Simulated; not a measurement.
`[BH3-][NH+](C)C` → `C[BH-](C)[NH3+]`  (isomerisation)

Gas-phase electronic energies from the program, PBE0-D4/def2-TZVP geometries. CCSD(T)/CBS is the MP2 limit (def2-TZVPP, def2-QZVPP) plus CCSD(T) − MP2 in def2-TZVPP, frozen cores. DFT in def2-TZVPP. HSE06 is defined as in plane-wave codes. One conformer a species, not always the lowest.

`[BH3-][NH+](C)C`:

Z-matrix (Å, degrees):
```
B
N 1 1.624
H 1 1.214 2 105.7
H 1 1.216 2 105.3 3 120.0
H 1 1.214 2 105.7 3 -120.1
C 2 1.468 1 111.7 3 177.3
C 2 1.468 1 111.7 3 -57.2
H 2 1.016 1 105.6 3 60.0
H 6 1.090 2 108.0 1 60.8
H 6 1.088 2 108.8 1 -56.8
H 6 1.093 2 111.2 1 -178.6
H 7 1.090 2 108.0 1 -60.9
H 7 1.093 2 111.2 1 178.6
H 7 1.088 2 108.8 1 56.8
```

`C[BH-](C)[NH3+]`:

Cartesian coordinates in Å:
```
C -0.909 -0.470 -1.158
B -0.210 0.432 -0.021
C -0.409 -0.097 1.487
N 1.421 0.344 -0.317
H -0.696 -0.139 -2.183
H -0.632 -1.532 -1.095
H -1.997 -0.434 -1.049
H -0.439 1.626 -0.147
H -0.120 -1.150 1.615
H 0.139 0.485 2.239
H -1.465 -0.036 1.769
H 1.745 -0.616 -0.243
H 1.938 0.906 0.352
H 1.636 0.680 -1.250
```

(1) Is it downhill or uphill in electronic energy at CCSD(T)/CBS, and by how much? (Best estimate.)

(2) What do these levels give: revPBE-D4, r2SCAN-D4, r2SCAN0-D4, ωB97X-V, ωB97M-V, r2SCAN0, HSE06, MP2/def2-SVP, HF/def2-TZVPP, SCS-MP2/def2-TZVPP, CCSD(T)/def2-TZVPP, CCSD/CBS(def2)? (An estimate is asked.)

Largest T1 diagnostic among the species: 0.009.

## Answers

(1) Computed: Downhill: ΔE = -0.99 eV.

(2) Computed: revPBE-D4 -0.99, r2SCAN-D4 -1.03, r2SCAN0-D4 -1.03, ωB97X-V -0.92, ωB97M-V -1.00, r2SCAN0 -1.03, HSE06 -1.02, MP2/def2-SVP -0.96, HF/def2-TZVPP -0.89, SCS-MP2/def2-TZVPP -0.93, CCSD(T)/def2-TZVPP -0.96, CCSD/CBS(def2) -0.99 eV.

In def2-TZVPP, CCSD(T) changes the Hartree–Fock value by −0.06 eV (the triples alone add −0.00 eV) and MP2 changes it by −0.11 eV. At CCSD(T), def2-SVP lies +0.10 eV from the extrapolated value and def2-TZVPP +0.03 eV.

Wall times of runs on species here (14 atoms): revPBE-D4/def2-TZVPP single point (2 runs), 1.9 to 2.3 s each; PBE-D4/def2-TZVPP single point (2 runs), 2.4 to 2.8 s each; r2SCAN-D4/def2-TZVPP single point (2 runs), 4.2 to 5.5 s each; B97M-V/def2-TZVPP single point (2 runs), 7.5 to 9.5 s each; MP2/def2-QZVPP single point (2 runs), 25 to 32 s each; CCSD(T)/def2-TZVPP single point (2 runs), 2.3 to 2.6 min each. They ran on 4 threads of Arm Neoverse V1. The hosts were shared, so the times are rough. The program was a development build.
